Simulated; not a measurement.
A set of 12 reactions (ligand exchange), with CCSD(T)/CBS values in kJ/mol:

```json
{"reaction": "`CBOCC` + `N[SiH](O)F` → `CBO[SiH](N)F` + `CCO`", "ΔE": "15.4"}
{"reaction": "`[OH][Ge]([F])([F])[F]` + `CC(=O)O` → `CC(=O)[O][Ge]([F])([F])[F]` + H₂O", "ΔE": "4.6"}
{"reaction": "`N[SiH](F)CF` + `[NH2][GeH2][OH]` → `[NH2][GeH2][O][SiH](N)F` + `CF`", "ΔE": "-162.3"}
{"reaction": "`C[SiH](C)CCl` + `CNC` → `CN(C)[SiH](C)C` + `CCl`", "ΔE": "-51.9"}
{"reaction": "`[CH3][AlH][SiH2][SnH3]` + NH₃ → `N[SiH2][SnH3]` + `[CH3][AlH2]`", "ΔE": "-15.8"}
{"reaction": "`BN(CC)[SiH2]Cl` + `CO[SiH](F)S` → `CO[SiH](F)S[SiH2]Cl` + `BNCC`", "ΔE": "-21.0"}
{"reaction": "`Cl[SiH2]B1CN1` + H₂Se → `Cl[SiH2][SeH]` + `B1CN1`", "ΔE": "-62.8"}
{"reaction": "`[SnH3][I]` + `CC(=O)O` → `CC(=O)[O][SnH3]` + HI", "ΔE": "67.0"}
{"reaction": "`[AlH2][SiH]([SiH3])Cl` + `CN[SiH2]F` → `CN([SiH3])[SiH2]F` + `[AlH2][SiH2]Cl`", "ΔE": "-42.0"}
{"reaction": "`C[Si](O)(O)O` + `CO[SiH](C)O` → `CO[SiH](C)O[Si](O)(O)O` + CH₄", "ΔE": "-139.2"}
{"reaction": "`[SiH3]C[CH2][GeH3]` + `C[S][Sn][OH]` → `C[S][Sn][O][SiH3]` + `C[CH2][GeH3]`", "ΔE": "-116.8"}
{"reaction": "`F[SiH](F)C#C[SiH3]` + `C=N` → `C=N[SiH](F)F` + `C#C[SiH3]`", "ΔE": "-14.2"}
```

Program: an electronic-structure code. Geometries: PBE0-D4/def2-TZVP. ΔE: electronic, gas phase. CBS: MP2 limit from def2 TZ/QZ plus the TZ coupled-cluster correction, frozen cores. This one scheme is used for every species. DFT in def2-TZVPP. B3LYP here is the variant with VWN-RPA as its local correlation; programs differ in this. def2 core potentials past Kr. For Ge, I, Se, Sn outer-core shells are correlated without core-valence functions, which leaves a few kJ/mol of doubt a bond. Scalar relativity is left out up to krypton. One conformer a species, not always the lowest. Close contacts that the SMILES don't draw, and that count in the energies: Ge···O 2.15 Å in `CC(=O)[O][Ge]([F])([F])[F]`; Sn···O 2.65 Å in `CC(=O)[O][SnH3]`.

(1) Give the mean, mean absolute and largest difference (level minus CCSD(T)/CBS, kJ/mol) for: PBE-D4, B3LYP-D4, ωB97M-V, PBE, r2SCAN, PBE0, MP2/def2-TZVPP, SCS-MP2/def2-TZVPP, CCSD/def2-TZVPP, MP2/def2-QZVPP, SCS-MP2/def2-QZVPP, HF/CBS(def2), MP2/CBS(def2), CCSD/CBS(def2). (Estimate.)

The largest T1 diagnostic in the set is 0.016, for `C[S][Sn][OH]` (customary mark 0.02).

CCSD(T)/CBS is a level of theory with its own doubt, and the functionals carry their triple-zeta basis error, so these figures describe this set and don't rank the functionals.

Answers

(1) The calculation gave: 
```csv
level,mean,mean absolute,largest
PBE-D4,7.3,9.5,21.3
B3LYP-D4,-0.4,2.9,8.1
ωB97M-V,-0.6,2.4,-10.0
PBE,9.3,11.6,23.5
r2SCAN,1.5,2.8,9.4
PBE0,6.5,8.4,17.5
MP2/def2-TZVPP,-2.3,3.1,-8.4
SCS-MP2/def2-TZVPP,-2.8,4.7,-10.5
CCSD/def2-TZVPP,-0.5,3.3,5.9
MP2/def2-QZVPP,-2.4,3.3,-8.0
SCS-MP2/def2-QZVPP,-2.8,4.3,-11.5
HF/CBS(def2),-5.7,13.9,26.7
MP2/CBS(def2),-2.0,3.7,-9.3
CCSD/CBS(def2),-0.2,2.1,5.3
```

Wall times of runs on species here (2 to 19 atoms): PBE-D4/def2-TZVPP single point (47 runs), 0.25 to 15 s each on 2 to 6 threads, plus one NVIDIA H100 GPU for 10 of the runs; B97M-V/def2-TZVPP single point (38 runs), 0.55 to 21 s each on 2 to 6 threads, plus one NVIDIA H100 GPU for 4 of the runs; CCSD(T)/def2-QZVPP single point (12 runs), 1.4 s to 8.6 min each on 2 threads, plus one NVIDIA H100 GPU for 2 of the runs; PBE0-D4/def2-TZVP vibrational analysis (35 runs), 0.8 s to 5 min each on 2 to 4 threads, plus one NVIDIA H100 GPU for one of the runs. They ran on various AMD EPYC, Arm Neoverse and Intel Xeon processors (where recorded). Some hosts and some GPUs were shared, so the times are rough. The program was a development build.
